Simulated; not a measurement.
The gradient vanishes at this geometry of diboron tetrafluoride.

```xyz
6

F     -1.4298    -1.2383    -0.1814
B     -0.9731    -0.0523     0.1532
F     -1.5472     1.0947    -0.1323
B      0.9732     0.0524    -0.1533
F      1.5479    -1.0947     0.1310
F      1.4290     1.2382     0.1830
```
Charge 0, spin multiplicity 3.

Task: A frequency calculation with PBE0/def2-TZVP, unrestricted as run follows. What does it show?

Result: Minimum. Harmonic wavenumbers (cm⁻¹): 89, 89, 123, 214, 252, 340, 487, 544, 1056, 1143, 1434, 1485. At this level the state lies 4.46 eV above the end found at multiplicity 1. At this point <S²> = 2.00.
